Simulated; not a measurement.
Ti(NCO)4 (TiC4N4O4), 13 atoms. Hardware: 2 threads of AMD EPYC 7R13 on a shared host and a share (18 GiB) of an NVIDIA H100 80GB HBM3.

Correlated methods freeze 17 core orbitals; core or outer-core shells of Ti are correlated, in sets that lack core-valence functions. Single mean-field runs in def2-TZVP are fitted with def2-universal-jkfit.

**Question.** How many basis functions does each of these runs have, and roughly what does it cost? PBE0-D4/def2-TZVP, charge 1 doublet, energy, from earlier orbitals; RPA@PBE/def2-TZVP, charge 0 singlet, energy, from earlier orbitals; PBE-D4/def2-SVP, charge -1 doublet, relaxation, 9 steps; r2SCAN-D4/def2-TZVP, charge 0 triplet at the geometry of the charge 0 singlet, energy, from earlier orbitals; PBE0-D4/def2-TZVP, charge -1 doublet, energy, from earlier orbitals; CCSD(T)/def2-SVP, charge 0 singlet, energy, from earlier orbitals; PBE0-D4/def2-TZVP, charge 0 triplet at the geometry of the charge 0 singlet, energy; B3LYP-D4/def2-TZVP, charge -1 doublet at the geometry of the charge 0 singlet, energy, from earlier orbitals; PBE-D4/def2-TZVP, charge 1 doublet, energy, from earlier orbitals; MP2/def2-TZVP, charge 0 singlet, energy, from earlier orbitals; PBE0-D4/def2-TZVP, charge -1 doublet at the geometry of the charge 0 singlet, energy; B3LYP-D4/def2-TZVP, charge 0 singlet, energy and forces, from earlier orbitals.

**Answer.** Other jobs shared the machine, so times can vary by a factor of up to 3.

```csv
run,functions,fitting or Cholesky vectors,wall time,peak host memory (GiB)
"B3LYP-D4/def2-TZVP, charge 0 singlet, energy and forces, from earlier orbitals",417,1180,3.4 s,0.92
"MP2/def2-TZVP, charge 0 singlet, energy, from earlier orbitals",417,2822,3.8 s,0.93
"PBE0-D4/def2-TZVP, charge -1 doublet, energy, from earlier orbitals",417,1180,5.5 s,0.98
"RPA@PBE/def2-TZVP, charge 0 singlet, energy, from earlier orbitals",417,2822,5.5 s,1.9
"B3LYP-D4/def2-TZVP, charge -1 doublet at the geometry of the charge 0 singlet, energy, from earlier orbitals",417,1180,6 s,0.98
"PBE0-D4/def2-TZVP, charge 1 doublet, energy, from earlier orbitals",417,1180,6.5 s,0.98
"PBE-D4/def2-TZVP, charge 1 doublet, energy, from earlier orbitals",417,1180,6.5 s,0.98
"PBE0-D4/def2-TZVP, charge -1 doublet at the geometry of the charge 0 singlet, energy",417,1180,8 s,0.98
"CCSD(T)/def2-SVP, charge 0 singlet, energy, from earlier orbitals",199,2006,9 s,0.83
"r2SCAN-D4/def2-TZVP, charge 0 triplet at the geometry of the charge 0 singlet, energy, from earlier orbitals",417,1180,9 s,1.1
"PBE0-D4/def2-TZVP, charge 0 triplet at the geometry of the charge 0 singlet, energy",417,1180,11 s,0.99
"PBE-D4/def2-SVP, charge -1 doublet, relaxation, 9 steps",199,2272,25 s,0.89
```
